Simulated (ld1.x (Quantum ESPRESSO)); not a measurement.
Pseudopotential generation for Ce (Z = 58): TM, PBEsol, fully relativistic.

ld1.x (Quantum ESPRESSO) 7.5 was run on this input:

```
&input
   title='Ce', zed=58., rel=2, dft='PBESOL', iswitch=3,
   config='[Xe] 4f1 5d1 6s2 6p0', rel_dist='average',
   nld=5, rlderiv=3.80, eminld=-5.0, emaxld=5.0, deld=0.02
 /
 &inputp
   pseudotype=2, tm=.true., lloc=1,
   nlcc=.true., new_core_ps=.true., rcore=1.75,
   file_pseudopw='Ce.UPF', file_wfcaegen='ae.wfc', file_wfcncgen='nc.wfc', file_beta='beta', file_chi='chi'
 /
3
5S  1  0   2.00   0.00  1.75  1.75  0.0
5D  3  2   1.00   0.00  3.50  3.50  0.0
5P  2  1   6.00   0.00  2.40  2.40  0.0
 &test
   configts(1)='5s2 5p6 5d1 6s2 6p0'
 /
```

Command:

```bash
ld1.x < Ce.in > Ce.out
```

The program printed (shortened: banner, matrices, multipoles, cross overlaps and the repeated all-electron block are left out):

```
[... start of the log left out ...]
     Wfc 5D LC norm =  0.99993860 SC norm =  0.00006138 missing  0.00000002

     Wfc 5D LC norm =  0.99994139 SC norm =  0.00005690 missing  0.00000171

      Wfc   5S  rcut= 1.759  Using Troullier-Martins method

      Wfc   5D  rcut= 3.542  Using Troullier-Martins method

      Wfc   5D  rcut= 3.542  Using Troullier-Martins method

       Warning: n=2, l=0 expected 1 nodes, found 2
       Setting wfc to zero for this iteration
       (This warning will only be printed once per wavefunction)

     ------------------- End of pseudopotential generation -------------------

     Computing logarithmic derivative in   3.79364

       Warning: n=1, l=0 expected 0 nodes, found 1
       Setting wfc to zero for this iteration
       (This warning will only be printed once per wavefunction)

       Warning: n=2, l=1 expected 0 nodes, found 1
       Setting wfc to zero for this iteration
       (This warning will only be printed once per wavefunction)

       Warning: n=3, l=2 expected 0 nodes, found 1
       Setting wfc to zero for this iteration
       (This warning will only be printed once per wavefunction)

 %%%%%%%%%%%%%%%%%%%%%%%%%%%%%%%%%%%%%%%%%%%%%%%%%%%%%%%%%%%%%%%%%%%%%%%%%%%%%%
     Error in routine run_pseudo (1):
     Errors in PS-KS equation
 %%%%%%%%%%%%%%%%%%%%%%%%%%%%%%%%%%%%%%%%%%%%%%%%%%%%%%%%%%%%%%%%%%%%%%%%%%%%%%

     stopping ...
```

The run stopped because the pseudo-atom solver did not find the valence states with the expected number of nodes, which is the usual sign of a ghost state.

The run took about 1.4 s on one core of a shared server CPU.
